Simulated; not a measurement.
Isoelectronic series with 37 electrons, all held in the configuration [Kr] 5s1, which need not be the ground one along the series. Calculated with a radial shooting solver on a logarithmic mesh with Libxc functionals: scalar-relativistic Kohn-Sham, PBEsol, spin-polarised, spherical densities, finite nucleus; open shells are filled with parallel spins first (spin-orbit coupling, left out, can overturn this in heavy ions); Fermi nuclear charge, rms radius of each element as measured or else 0.836 A^(1/3) + 0.57 fm. Total energies (hartree) and mean radii <r> (bohr):

[
 {"ion": "Rb", "E (hartree)": "-2979.32183", "5s up": "5.135", "4p down": "1.722", "4p up": "1.731", "4s down": "1.454"},
 {"ion": "Mo5+", "E (hartree)": "-4040.64303", "5s up": "2.330", "4p down": "1.159", "4p up": "1.163", "4s down": "1.068"},
 {"ion": "Ag10+", "E (hartree)": "-5281.62341", "5s up": "1.668", "4p down": "0.8973", "4p up": "0.8994", "4s down": "0.8504"},
 {"ion": "Te15+", "E (hartree)": "-6706.10846", "5s up": "1.320", "4p down": "0.7375", "4p up": "0.7387", "4s down": "0.7084"},
 {"ion": "La20+", "E (hartree)": "-8319.2012", "5s up": "1.098", "4p down": "0.6275", "4p up": "0.6283", "4s down": "0.6072"},
 {"ion": "Sm25+", "E (hartree)": "-10127.0588", "5s up": "0.9404", "4p down": "0.5464", "4p up": "0.5470", "4s down": "0.5307"},
 {"ion": "Ho30+", "E (hartree)": "-12137.0835", "5s up": "0.8223", "4p down": "0.4838", "4p up": "0.4843", "4s down": "0.4706"},
 {"ion": "Hf35+", "E (hartree)": "-14357.9671", "5s up": "0.7297", "4p down": "0.4339", "4p up": "0.4343", "4s down": "0.4218"},
 {"ion": "Ir40+", "E (hartree)": "-16800.1369", "5s up": "0.6549", "4p down": "0.3930", "4p up": "0.3933", "4s down": "0.3813"},
 {"ion": "Pb45+", "E (hartree)": "-19475.8263", "5s up": "0.5928", "4p down": "0.3589", "4p up": "0.3591", "4s down": "0.3471"},
 {"ion": "Fr50+", "E (hartree)": "-22399.5609", "5s up": "0.5403", "4p down": "0.3299", "4p up": "0.3301", "4s down": "0.3175"},
 {"ion": "U55+", "E (hartree)": "-25589.2651", "5s up": "0.4952", "4p down": "0.3049", "4p up": "0.3051", "4s down": "0.2918"},
 {"ion": "Bk60+", "E (hartree)": "-29067.9053", "5s up": "0.4558", "4p down": "0.2831", "4p up": "0.2833", "4s down": "0.2689"},
 {"ion": "No65+", "E (hartree)": "-32860.9121", "5s up": "0.4209", "4p down": "0.2640", "4p up": "0.2641", "4s down": "0.2485"},
 {"ion": "Bh70+", "E (hartree)": "-37002.7499", "5s up": "0.3897", "4p down": "0.2469", "4p up": "0.2471", "4s down": "0.2299"},
 {"ion": "Cn75+", "E (hartree)": "-41535.5447", "5s up": "0.3614", "4p down": "0.2317", "4p up": "0.2319", "4s down": "0.2130"}
]

Time and hardware: 16 timed runs behind this took 0.24 to 0.27 s of wall time each (median 0.25 s), on one thread (processor not recorded).
